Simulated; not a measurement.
A set of 12 reactions (group exchange), with CCSD(T)/CBS values in kJ/mol:

```tsv
reaction	ΔE
`C=C(CC)C(=O)O` + `C=C(C)I` → `C/C=C(\C)I` + `C=C(C)C(=O)O`	-3.9
`[NH2][GeH2][SiH2]O` + `C=C[SiH](O)O` → `O[SiH2]/C=C\[SiH](O)O` + `[NH2][GeH3]`	10.4
`BN(C)C=C` + `[SiH3][SiH2]Cl` → `C=C[SiH2][SiH2]Cl` + `BNC`	-27.7
`FCN[SiH2][SiH3]` + `CC1C[SiH2]1` → `CC1([SiH3])C[SiH2]1` + `FCN[SiH3]`	-13.3
`CC[O][GeH3]` + `CBCl` → `C[B](Cl)[GeH3]` + `CCO`	29.9
`[NH2][AlH][GeH2][F]` + `[GaH3]` → `[F][GeH2][GaH2]` + `[NH2][AlH2]`	-7.3
`C=[N][AlH2]` + `O=C[BH][GeH3]` → `[AlH2][BH][GeH3]` + `C=NC=O`	93.7
`BO[SiH](O)[SiH3]` + `OB[SiH3]` → `B[SiH2]BO` + `O[SiH](O)[SiH3]`	153.9
`[F][Mg][F]` + `CO[SiH3]` → `[F][Mg][O][SiH3]` + `CF`	18.8
`[NH2][Al]([Cl])[Br]` + CH₄ → `[CH3][Al]([NH2])[Cl]` + HBr	161.9
`C=C[SiH](Cl)/C=C\[SiH](Cl)Cl` + `F[SiH2]F` → `F[SiH](F)[SiH](Cl)Cl` + `C=C[SiH](Cl)C=C`	22.0
`B[CH](B)[AlH2]` + `OC=[Se]` → `BC(O)=[Se]` + `B[CH2][AlH2]`	12.3
```

Calculated with an electronic-structure code (gas phase, PBE0-D4/def2-TZVP geometries, no zero-point term in ΔE). CCSD(T)/CBS is the MP2 limit (def2-TZVPP, def2-QZVPP) plus CCSD(T) − MP2 in def2-TZVPP, frozen cores. This one scheme is used for every species. Double bonds are as drawn, so ΔE can hold a change between cis and trans. Functionals use def2-TZVPP. B3LYP here is the variant with VWN-RPA as its local correlation; programs differ in this. def2 core potentials past Kr. For Br, Ga, Ge, I, Mg, Se outer-core shells are correlated without core-valence functions, which leaves a few kJ/mol of doubt a bond. Scalar relativity is left out up to krypton. One conformer a species, not always the lowest. Close contacts that the SMILES don't draw, and that count in the energies: H···Al 2.01 Å in `B[CH](B)[AlH2]`; Se···B 2.31 Å in `BC(O)=[Se]`.

Question: Give the mean, mean absolute and largest difference (level minus CCSD(T)/CBS, kJ/mol) for: PBE-D4, r2SCAN-D4, B3LYP-D4, ωB97M-V, r2SCAN, PBE0, B3LYP, HF/def2-TZVPP, CCSD/def2-TZVPP, HF/def2-QZVPP, SCS-MP2/def2-QZVPP, HF/CBS(def2), MP2/CBS(def2), CCSD/CBS(def2). (Best estimate.)

Answer: Computed: 
```csv
level,mean,mean absolute,largest
PBE-D4,-2.1,8.7,16.5
r2SCAN-D4,0.2,3.7,9.5
B3LYP-D4,0.2,3.7,-10.6
ωB97M-V,0.4,2.2,4.6
r2SCAN,0.0,4.2,10.3
PBE0,-2.5,7.7,-18.6
B3LYP,-0.9,5.8,-18.8
HF/def2-TZVPP,0.2,10.0,25.1
CCSD/def2-TZVPP,-0.3,2.3,5.6
HF/def2-QZVPP,0.5,9.9,27.0
SCS-MP2/def2-QZVPP,1.7,4.2,12.3
HF/CBS(def2),0.5,9.9,27.3
MP2/CBS(def2),1.7,4.6,-10.6
CCSD/CBS(def2),-0.4,1.3,-3.3
```

The largest T1 diagnostic in the set is 0.019, for `BC(O)=[Se]` (customary mark 0.02).

CCSD(T)/CBS is a level of theory with its own doubt, and the functionals carry their triple-zeta basis error, so these figures describe this set and don't rank the functionals.

Wall-clock times of runs on species here (2 to 16 atoms): PBE-D4/def2-TZVPP single point (48 runs), 0.3 to 17 s each on 2 to 4 threads, plus one NVIDIA H100 GPU for 4 of the runs; r2SCAN-D4/def2-TZVPP single point (48 runs), 0.6 to 18 s each on 2 to 4 threads, plus one NVIDIA H100 GPU for 4 of the runs; MP2/def2-QZVPP single point (39 runs), 4.4 to 39 s each on 2 to 4 threads, plus one NVIDIA H100 GPU for 4 of the runs; PBE0-D4/def2-TZVP vibrational analysis (41 runs), 1.7 s to 4.5 min each on 2 to 4 threads, plus one NVIDIA H100 GPU for 3 of the runs. They ran on various AMD EPYC, Arm Neoverse and Intel Xeon processors (where recorded). Some hosts and some GPUs were shared, so the times are rough. The program was a development build.
